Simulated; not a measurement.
Reactions of C₃H₅N, SMILES `CC1C=N1`.

Computed with an electronic-structure code on PBE0-D4/def2-TZVP structures; ΔE is electronic, products minus reactants. CCSD(T)/CBS is the MP2 limit (def2-TZVPP, def2-QZVPP) plus CCSD(T) − MP2 in def2-TZVPP, frozen cores. This one scheme is used for every species. Each species was taken in one conformer, which may not be the lowest.

**Question.** Order these by ΔE at CCSD(T)/CBS, lowest first. (Estimate.)
A. `CC1C=N1` → `CN1C=C1`
B. `CC1C=N1` + `C=N` → `C=NC1C=N1` + CH₄
C. `CC1C=N1` + `OBO` → `COBO` + `C1=NC1`

**Answer.** B (-9.3 kJ/mol), C (+67.7 kJ/mol), A (+170.0 kJ/mol).

Largest T1 diagnostic: 0.013, for `C=NC1C=N1`.

Wall times of runs on species here: PBE0-D4/def2-TZVP vibrational analysis (7 runs), 1.7 s to 2.3 min each. They ran on 2 threads of Arm Neoverse V1 or Arm Neoverse V2 (where recorded). Some shared hosts; development build.
